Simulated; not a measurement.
Species: Pu11+. Configuration: [Hg] 5f1 6p2. All-electron calculation, non-relativistic Kohn-Sham, TPSS, spin-polarised, spherical densities, point nucleus; open shells are filled with parallel spins first (spin-orbit coupling, left out, can overturn this in heavy ions); meta-GGA in the generalised Kohn-Sham scheme; relativity is left out, which matters for an element this heavy. Program: a radial shooting solver on a logarithmic mesh with Libxc functionals.

Radial electron density D(r) = 4 pi r^2 rho(r):

r (bohr),D(r) (e/bohr),spin D(r)
0.001952,19.91,-0.0000281
0.002603,31.34,-0.00000296
0.003472,47.38,0.000119
0.00463,67.89,0.000530
0.006127,90.08,0.00167
0.008171,110.3,0.00469
0.0109,121.4,0.0118
0.01454,120.0,0.0262
0.01939,113.7,0.0502
0.02586,120.5,0.0780
0.03449,148.9,0.0864
0.046,174.4,0.0486
0.06135,166.3,-0.000476
0.08183,150.4,0.0648
0.1091,166.5,0.237
0.1456,160.6,0.276
0.1942,117.2,0.365
0.259,122.7,0.621
0.3454,114.7,0.178
0.4606,57.36,0.227
0.6095,40.31,1.33
0.8129,32.85,1.27
1.084,14.68,1.85
1.446,6.322,2.56
1.929,1.933,1.08
2.572,0.1843,0.117
3.431,0.003551,0.00253

D(r) has 4 maxima, at r = 0.0121, 0.0494, 0.124, 0.292 bohr, and minima at 0.0205, 0.0818, 0.215 bohr, inside which lie 1.91, 11.43, 30.93 electrons.

Run time: the calculation behind this took 0.24 s (wall time) on one thread (processor not recorded).
